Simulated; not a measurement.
Gas-phase reaction R1 → P1 + P2, each structure at its B3LYP-D3(BJ)/def2-SVP stationary point, reached from a drawn start (curvature not checked).
R1: C6H18OSi2 (SMILES C[Si](C)(C)O[Si](C)(C)C), charge 0, multiplicity 1.
P1: C6H17OSi2 (SMILES [CH2][Si](C)(C)O[Si](C)(C)C), charge 0, multiplicity 2.
P2: H atom, charge 0, multiplicity 2.

| level | reaction energy (kcal/mol) | minus MP2/CBS(cc-pV(T+d)Z, cc-pV(Q+d)Z) + ΔCCSD(T)/cc-pV(D+d)Z | cost |
|---|---|---|---|
| HF/cc-pV(D+d)Z | 80.84 | -28.80 | - |
| HF/cc-pV(T+d)Z | 81.03 | -28.61 | - |
| HF/cc-pV(Q+d)Z | 80.95 | -28.69 | - |
| PBE/def2-TZVPP | 105.49 | -4.14 | ×1 |
| r2SCAN/def2-TZVPP | 103.95 | -5.68 | ×2 |
| B3LYP/def2-TZVPP | 106.14 | -3.49 | ×2 |
| PBE0/def2-TZVPP | 105.16 | -4.47 | ×2 |
| wB97X-V/def2-TZVPP | 108.44 | -1.19 | ×3 |
| wB97M-V/def2-TZVPP | 109.03 | -0.61 | ×4 |
| MP2/cc-pV(D+d)Z | 104.04 | -5.59 | - |
| MP2/cc-pV(T+d)Z | 107.62 | -2.01 | ×2 |
| MP2/cc-pV(Q+d)Z | 108.53 | -1.10 | ×6 |
| MP2/CBS(cc-pV(T+d)Z, cc-pV(Q+d)Z) | 109.25 | -0.38 | ×7 |
| SCS-MP2/cc-pV(D+d)Z | 104.69 | -4.95 | - |
| SCS-MP2/cc-pV(T+d)Z | 108.57 | -1.07 | - |
| SCS-MP2/cc-pV(Q+d)Z | 109.66 | 0.03 | - |
| CCSD/cc-pV(D+d)Z | 103.57 | -6.07 | - |
| CCSD(T)/cc-pV(D+d)Z | 104.42 | -5.21 | ×70 |
| MP2/CBS(cc-pV(T+d)Z, cc-pV(Q+d)Z) + ΔCCSD(T)/cc-pV(D+d)Z | 109.64 | 0.00 | ×80 |

 The comparison column counts from a level with limits of its own.

P less R. No zero-point or thermal terms; singlets are restricted closed shells; open shells are unrestricted. One arrangement of each flexible species, with no search for the lowest.

Correlated levels freeze the cores. CBS: X⁻³ extrapolation of the correlation energy, Hartree–Fock from the larger set.

Run with an electronic-structure code. Each number belongs to the level named beside it.

Costs are rough ratios of core time to PBE/def2-TZVPP (about 70 s over the structures, on one shared machine); a dash marks a level with no comparable run of its own.
